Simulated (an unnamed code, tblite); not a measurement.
Removing an electron: cis-[Co(NCS)2(en)2]+ (C₆H₁₆CoN₆S₂⁺). Charge 1, multiplicity 1. Geometry: PBE-D4/def2-SVP. The unnamed code, gas phase; energy differences of separate SCF runs; the oxidised species was run as a doublet alone.

```
atom   x (Å)   y (Å)   z (Å)
 Co1   0.147  -0.148  -0.155
  N2  -0.234  -1.015  -1.797
  C3   0.406  -1.338  -2.784
  S4   1.151  -1.789  -4.115
  N5   1.960  -0.695  -0.080
  C6   2.617  -1.604  -0.561
  S7   3.556  -2.753  -1.132
  N8  -1.842   0.313  -0.125
  C9  -2.564  -0.949   0.206
 C10  -1.766  -1.690   1.269
 N11  -0.378  -1.804   0.769
 H12  -2.138   1.069   0.512
 H13  -2.109   0.607  -1.076
 H14  -3.607  -0.763   0.533
 H15  -2.594  -1.552  -0.723
 H16  -1.751  -1.122   2.224
 H17  -2.216  -2.681   1.488
 H18  -0.318  -2.496   0.003
 H19   0.287  -2.111   1.494
 N20   0.729   1.449  -1.145
 C21   0.824   2.607  -0.228
 C22   1.393   2.092   1.085
 N23   0.572   0.928   1.525
 H24   1.667   1.162  -1.474
 H25   0.172   1.649  -1.989
 H26   1.453   3.422  -0.645
 H27  -0.195   3.025  -0.084
 H28   2.421   1.714   0.921
 H29   1.436   2.890   1.854
 H30  -0.228   1.250   2.091
 H31   1.147   0.331   2.138
```

The xTB rows come from tblite. HSE06 is defined as in plane-wave codes, on full-range PBE exchange. Single mean-field runs in def2-TZVP are fitted with def2-universal-jkfit. HOMO above LUMO, or a gap near zero within one spin, warns that the state may not be the lowest or that an electron is smeared out.

```
              level  −HOMO (eV)  vertical IE (eV)  −LUMO (eV)  HOMO–LUMO gap (eV)                                                                                 remarks
           GFN1-xTB       13.70             16.19       12.45                1.25                                                                                       –
           GFN2-xTB       12.72             14.98       11.54                1.18                                                                                       –
   PBE-D4/def2-TZVP        8.14             10.40        6.59                1.55  gap within one spin near zero (+2 doublet), restricted SCF unstable in HF (+1 singlet)
r2SCAN-D4/def2-TZVP        8.37             10.55        6.50                1.86  gap within one spin near zero (+2 doublet), restricted SCF unstable in HF (+1 singlet)
  PBE0-D4/def2-TZVP        9.18             10.72        5.64                3.54                                              restricted SCF unstable in HF (+1 singlet)
 HSE06-D4/def2-TZVP        8.79             10.70        6.00                2.79                                              restricted SCF unstable in HF (+1 singlet)
  ωB97M-V/def2-TZVP       11.12             10.95        3.59                7.53                                              restricted SCF unstable in HF (+1 singlet)
```

Relaxing the oxidised species (PBE-D4/def2-SVP) changes its energy by -0.22 eV at PBE-D4/def2-TZVP, so the adiabatic ionisation energy to this nearest minimum is 10.18 eV. At PBE0-D4/def2-TZVP it is 10.29 eV.  Run but left out: B2PLYP/def2-TZVP (singlet: restricted singlet, unstable in another Hartree–Fock run and untested here).  Raw xTB energy differences between charge states are shifted by several eV; the methods need an empirical correction for them.

Timing: 15 timed runs behind this (inputs of 31 atoms; wall time), on 1 to 2 threads of AMD EPYC 7R13, plus one NVIDIA H100 GPU for 11 of the runs. Of these: PBE-D4/def2-TZVP single point in the unnamed code (3 runs), 4.6 to 8.5 s each on one NVIDIA H100 GPU, with 2 threads; r2SCAN-D4/def2-TZVP single point in the unnamed code (2 runs), 4 to 9 s each on one NVIDIA H100 GPU, with 2 threads; PBE0-D4/def2-TZVP single point in the unnamed code (2 runs), 5 to 10 s each on one NVIDIA H100 GPU, with 2 threads; wB97M-V/def2-TZVP single point in the unnamed code (2 runs), 6.5 to 18 s each on one NVIDIA H100 GPU, with 2 threads. Each time covers all that its run computed. The hosts and some GPUs were shared with other jobs. The unnamed code was a development build.
